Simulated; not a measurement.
Input (CCSD(T)/def2-SVPD):

Input:
```yaml
crystal:
  periodic: [false, false, false]
  atoms:
    - {symbol: Zn, position_ang: [-0.00000000, -0.00000000, -1.19207630]}
    - {symbol: Br, position_ang: [0.00000000, 0.00000000, 1.02177969]}
basis:
  gaussian:
    orbitals: def2-SVPD
total_charge: 1
magnetization: {spin_polarized: false}
correlation: {method: ccsd_t, electrons: outside_noble_gas}
output: {forces: true}
```

Output:

```
Functional definition: HF
integrals: 0.05 GiB planned
708 factors; integrals over basis functions are off by at most 8.8e-4 eV
mean field: 0.30 GiB planned
mean field evaluation 1: about -118350.7973 eV, gradient 3.1e1 eV
mean field evaluation 2: about -118350.8977 eV, gradient 3.1e1 eV
mean field evaluation 4: about -118353.5612 eV, gradient 1.9e0 eV
mean field evaluation 8: about -118353.5783 eV, gradient 3.4e-1 eV
mean field evaluation 16: about -118350.7973 eV, gradient 3.1e1 eV
mean field -118353.57867844 eV, -4349.4137934957 hartree, gradient 4.5e-6 eV, S^2 0.000000; 0 other end points of the search recorded, 0 dependent functions left out
23 core orbitals not correlated
reference -118353.57867844 eV, -4349.4137934957 hartree; 9, 9 occupied and 43, 43 virtual orbitals, 708 factors
densities: 0.16 GiB planned
second order -10.91912693 eV of doubles, -0.00000000 eV of singles
coupled cluster: 0.12 GiB planned
cycle   1  -10.36633605 eV  change    5.5e-1 eV  update   8.4e-2
cycle   2  -10.64262703 eV  change   -2.8e-1 eV  update   2.9e-2
cycle   3  -10.68218778 eV  change   -4.0e-2 eV  update   1.5e-2
cycle   4  -10.67091989 eV  change    1.1e-2 eV  update   4.3e-3
cycle   5  -10.66923636 eV  change    1.7e-3 eV  update   2.0e-3
cycle   6  -10.66990116 eV  change   -6.6e-4 eV  update   6.1e-4
cycle   7  -10.67002644 eV  change   -1.3e-4 eV  update   2.6e-4
cycle   8  -10.67001860 eV  change    7.8e-6 eV  update   8.6e-5
cycle   9  -10.67005074 eV  change   -3.2e-5 eV  update   2.2e-5
cycle  10  -10.67004558 eV  change    5.2e-6 eV  update   6.9e-6
cycle  11  -10.67004646 eV  change   -8.8e-7 eV  update   2.0e-6
perturbative correction -0.31787738 eV, -0.0116817782 hartree
the calculation of the forces begins
Total energy: -118364.56660228 eV, -4349.8175922489 hartree
Atom 0 at    -0.000000    -0.000000    -1.192076 Å, force     0.000000    -0.000000    -0.248372 eV/Å
Atom 1 at     0.000000     0.000000     1.021780 Å, force    -0.000000    -0.000000     0.248372 eV/Å
Dipole moment:     0.000000     0.000000    -1.524748 e Å
```
